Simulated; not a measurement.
Isolated molecules relaxed with PBE0-D4/def2-TZVP; ΔE leaves out vibrations. CCSD(T)/CBS is the MP2 limit (def2-TZVPP, def2-QZVPP) plus CCSD(T) − MP2 in def2-TZVPP, frozen cores. This one scheme is used for every species. Functionals use def2-TZVPP. B3LYP here is the variant with VWN-RPA as its local correlation; programs differ in this. HSE06 is defined as in plane-wave codes. Each species was taken in one conformer, which may not be the lowest.

Consider the ligand exchange at a B–O bond: `BOB[SiH3]` + `C[SiH2]O` → `C[SiH2]OB[SiH3]` + `BO`.

(1) Is it downhill or uphill in electronic energy at CCSD(T)/CBS, and by how much? (Best estimate.)

(2) What do these levels give: BLYP-D4, B3LYP-D4, r2SCANh-D4, BLYP, PBE0, B3LYP, HSE06, LC-ωPBE, HF/def2-TZVPP, CCSD(T)/def2-TZVPP, MP2/CBS(def2), CCSD/CBS(def2)? (Best estimate.)

Largest T1 diagnostic among the species: 0.014.

Results:

(1) The program gave: Downhill: ΔE = -33.6 kJ/mol.

(2) The calculation gave: BLYP-D4 -41.4, B3LYP-D4 -38.2, r2SCANh-D4 -36.9, BLYP -36.6, PBE0 -35.1, B3LYP -34.1, HSE06 -35.2, LC-ωPBE -35.2, HF/def2-TZVPP -23.8, CCSD(T)/def2-TZVPP -35.6, MP2/CBS(def2) -32.5, CCSD/CBS(def2) -31.6 kJ/mol.

In def2-TZVPP, CCSD(T) changes the Hartree–Fock value by −11.8 kJ/mol (the triples alone add −2.0 kJ/mol) and MP2 changes it by −10.6 kJ/mol. From BLYP to BHLYP (50 % exact exchange), in def2-TZVPP and without D4, ΔE moves by +6.2 kJ/mol. The D4 term adds −4.1 kJ/mol with B3LYP and −2.5 kJ/mol with PBE0; it sums over pairs of atoms, weighted by their polarisabilities, and B3LYP, whose exchange is more repulsive, gets the larger term.

Wall times of runs on species here (5 to 14 atoms): BLYP-D4/def2-TZVPP single point (4 runs), 0.65 to 4.5 s each; PBE0-D4/def2-TZVP vibrational analysis (4 runs), 13 s to 2.9 min each. They ran on 2 to 4 threads of Arm Neoverse V1 or Arm Neoverse V2 (where recorded). Some hosts were shared, so the times are rough. The program was a development build.
